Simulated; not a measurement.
Program: an electronic-structure code. Geometries: PBE0-D4/def2-TZVP. ΔE: electronic, gas phase. CBS: MP2 limit from def2 TZ/QZ plus the TZ coupled-cluster correction, frozen cores. This one scheme is used for every species. Functionals use def2-TZVPP. B3LYP here is the variant with VWN-RPA as its local correlation; programs differ in this. For Se outer-core shells are correlated without core-valence functions, which leaves a few kJ/mol of doubt a bond. Scalar relativity is left out up to krypton. Each species was taken in one conformer, which may not be the lowest.

Consider the hydrogenolysis of a B–C bond: `CCB[SeH]` + H₂ → `B[SeH]` + `CC`.

CCSD(T)/CBS gives -5.0 kcal/mol.

Task: Another level gave -4.1 kcal/mol. Which?
A. B3LYP-D4/def2-TZVPP
B. PBE-D4/def2-TZVPP
C. B3LYP/def2-TZVPP
D. B2PLYP/def2-TZVPP

Result: B. PBE-D4 -4.1, B3LYP-D4 -5.7, B2PLYP -6.9, B3LYP -8.2 kcal/mol.

Largest T1 diagnostic among the species: 0.013.

In def2-TZVPP, CCSD(T) changes the Hartree–Fock value by +5.9 kcal/mol (the triples alone add +1.1 kcal/mol) and MP2 changes it by +7.3 kcal/mol. The D4 term adds +2.5 kcal/mol with B3LYP and +1.4 kcal/mol with PBE0; it sums over pairs of atoms, weighted by their polarisabilities, and B3LYP, whose exchange is more repulsive, gets the larger term.

CCSD(T)/CBS has its own doubt, a few kJ/mol and more with outer-core shells, so smaller differences from it don't rank the levels.

Wall-clock times of runs on species here (2 to 11 atoms): PBE0-D4/def2-TZVPP single point (4 runs), 0.05 to 2.9 s each on 2 to 4 threads; PBE0-D4/def2-TZVP vibrational analysis (3 runs), 0.15 to 31 s each on 2 threads. The processor was Arm Neoverse V1 (where recorded). Some hosts were shared, and the program was a development build.
